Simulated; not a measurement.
Species: Bk LV. Configuration: [Kr] 4d7. All-electron calculation, non-relativistic Kohn-Sham, LB94 model potential, spin-polarised, spherical densities, point nucleus; open shells are filled with parallel spins first (spin-orbit coupling, left out, can overturn this in heavy ions); relativity is left out, which matters for an element this heavy. Program: a radial shooting solver on a logarithmic mesh with Libxc functionals.

Radial electron density D(r) = 4 pi r^2 rho(r):

```
   r/bohr * D(r) (the largest magnitude, 182, reaches the edge; | marks zero)
 0.001523 |   *
 0.001717 |    *
 0.001921 |     *
 0.002165 |       *
 0.002442 |        *
 0.002753 |          *
 0.003104 |            *
   0.0035 |               *
 0.003946 |                 *
 0.004449 |                    *
 0.005016 |                       *
 0.005656 |                          *
 0.006377 |                             *
  0.00719 |                                *
 0.008106 |                                  *
  0.00914 |                                    *
  0.01031 |                                     *
  0.01162 |                                     *
   0.0131 |                                     *
  0.01477 |                                    *
  0.01665 |                                   *
  0.01878 |                                   *
  0.02117 |                                   *
  0.02368 |                                    *
   0.0267 |                                      *
   0.0301 |                                          *
  0.03394 |                                              *
  0.03827 |                                                  *
  0.04315 |                                                     *
  0.04865 |                                                      *
  0.05485 |                                                     *
  0.06185 |                                                  *
  0.06973 |                                               *
  0.07862 |                                             *
  0.08864 |                                              *
  0.09995 |                                                *
   0.1127 |                                                  *
   0.1271 |                                                *
   0.1433 |                                           *
   0.1615 |                                  *
   0.1821 |                          *
   0.2053 |                     *
   0.2315 |                    *
    0.261 |                     *
    0.292 |                     *
   0.3292 |                   *
   0.3712 |             *
   0.4185 |        *
   0.4718 |   *
    0.532 | *
   0.5998 *
   0.6763 *
   0.7625 *
   0.8597 *
   0.9694 *
```

D(r) has 4 maxima, at r = 0.0117, 0.0475, 0.115, 0.278 bohr, and minima at 0.0197, 0.0805, 0.224 bohr, inside which lie 1.90, 11.63, 29.36 electrons.

Time and hardware: the calculation behind this took 0.18 s (wall time) on one thread (processor not recorded).
